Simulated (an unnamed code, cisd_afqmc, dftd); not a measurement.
System: C$_{4}$H$_{9}$Cl, charge 0, singlet. C4H9Cl (2-chloro-2-methylpropane, SMILES C(Cl)(C)(C)C).
B3LYP-D3(BJ)/def2-TZVP minimum from the unnamed code:
```xyz
14

C     -0.3608     1.4672    -0.7010
C     -0.0349     0.0203    -0.3629
C      1.2930    -0.4134    -0.9652
C     -1.1653    -0.9184    -0.7569
Cl     0.1419    -0.0824     1.4745
H     -0.4734     1.5687    -1.7836
H     -1.2909     1.7791    -0.2270
H      0.4361     2.1339    -0.3733
H      2.1016     0.2401    -0.6393
H      1.5364    -1.4359    -0.6786
H      1.2279    -0.3658    -2.0554
H     -1.3009    -0.8854    -1.8412
H     -2.1010    -0.6234    -0.2833
H     -0.9391    -1.9445    -0.4689
```

Property: enthalpy of formation at 298 K (by atomisation, with harmonic B3LYP-D3(BJ) thermal terms and the atoms' measured values of the G2/97 table; no spin-orbit terms), in kcal/mol. UHF or UKS for unpaired electrons; spin-orbit terms are left out. Cores are frozen in correlated methods. Rows without X2C or -DK are non-relativistic. The Monte Carlo rows (phaseless AFQMC, CISD trial, step 0.005/hartree) carry one-sigma bars that omit the constraint's bias. Outlying blocks are dropped, and bars are widened where a walk drifts. Over all cases where full CI ran beside it in this data, AFQMC minus full CI had a median of +0.1 mEh and passed +0.4 mEh in a tenth of the cases. CBS(X,Y): correlation extrapolated as X^-3, Hartree-Fock from the larger set. A bracket is a step between two methods taken in the basis named. The functionals are non-relativistic, so their misses hold any scalar relativity. 'core' is core correlation in cc-pwCVTZ (1s frozen past Ne), 'X2C' scalar relativity in cc-pVTZ-DK, both at CCSD(T). For partners of very few electrons the exact lower level stands in for a higher one.

Measured: -43.5 kcal/mol, -182.2 kJ/mol (CRC Handbook, as tabulated in the package chemicals); atomic spin-orbit terms, which the calculations lack, would raise the computed values.

```
level                                                                                               program  enthalpy of formation at 298 K (kcal/mol)  error against that value
--------------------------------------------------------------------------------------  -------------------  -----------------------------------------  ------------------------
HF/cc-pV(T+d)Z                                                                                      unnamed                                      270.9                     314.4
PBE-D4/def2-TZVPD                                                                           unnamed + dftd4                                      -63.9                     -20.4
PBE/def2-TZVPD                                                                                      unnamed                                      -56.8                     -13.3
CCSD(T)/CBS(cc-pV(T+d)Z,cc-pV(Q+d)Z)                                                                unnamed                                      -42.1                       1.4
AFQMC/CISD/cc-pV(T+d)Z                                                                           cisd_afqmc                                -15.5 ± 0.4                      28.0
CCSD(T)/CBS(cc-pV(T+d)Z,cc-pV(Q+d)Z) + [AFQMC/CISD - CCSD(T)]/cc-pV(T+d)Z + core + X2C  unnamed + cisd_afqmc                                -46.5 ± 0.4                      -3.0
```
